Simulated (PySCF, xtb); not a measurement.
Isomers of C3H8Si2. All species are isolated molecules in the gas phase. One relaxed conformer stands for each flexible species; it need not be the lowest. Strings in code marks are SMILES.

Quantity: electronic energy of isomers of C3H8Si2 relative to `CC1=C[Si@@H]1[SiH3]`, in kcal/mol.

Level 1: B3LYP/3-21G // B3LYP-D3(BJ)/def2-TZVP (PySCF)
Level 2: PBE/6-31G* // B3LYP-D3(BJ)/def2-TZVP (PySCF)
Level 3: SVWN5/6-31G* // B3LYP-D3(BJ)/def2-TZVP (PySCF)
Level 4: GFN2-xTB (xtb)

```tsv
species	level 1	level 2	level 3	level 4
`C[SiH2]C=C=[SiH2]`	-3.58	10.3	11.6	0.96
`[SiH2]=C=CC[SiH3]`	8.06	19.1	19.7	-6.57
```
